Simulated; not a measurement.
H3Ge, charge +1, singlet, at a GFN2-xTB geometry (a state made from the parent by changing its charge); HF/aug-cc-pVTZ run with an electronic-structure code.

The input:
Input:
```yaml
crystal:
  periodic: [false, false, false]
  atoms:
    - {symbol: Ge, position_ang: [0.00000000, -0.00000000, 0.00000000]}
    - {symbol: H, position_ang: [-0.88971183, -1.24841201, 0.02427913]}
    - {symbol: H, position_ang: [-0.63613082, 1.39498595, 0.00780546]}
    - {symbol: H, position_ang: [1.52584266, -0.14657395, -0.03208459]}
basis:
  gaussian:
    orbitals: aug-cc-pVTZ
hamiltonian:
  xc: hf
total_charge: 1
```

Problem. Write the output that the program gives for this input, abridged.

Solution. 
```
Functional definition: HF
755 factors; their error is unknown
mean field evaluation 1: about -56512.2132 eV, gradient 8.6e0 eV
mean field evaluation 2: about -56512.5404 eV, gradient 2.4e0 eV
mean field evaluation 4: about -56512.5686 eV, gradient 8.6e-2 eV
mean field evaluation 8: about -56513.5683 eV, gradient 1.6e-1 eV
mean field -56513.56835860 eV, -2076.8353309062 hartree, gradient 6.5e-6 eV, S^2 0.000000; 0 other end points of the search recorded, 0 dependent functions left out
reference -56513.56835860 eV, -2076.8353309062 hartree; 17, 17 occupied and 111, 111 virtual orbitals, 755 factors
Total energy: -56513.56835860 eV, -2076.8353309062 hartree
```
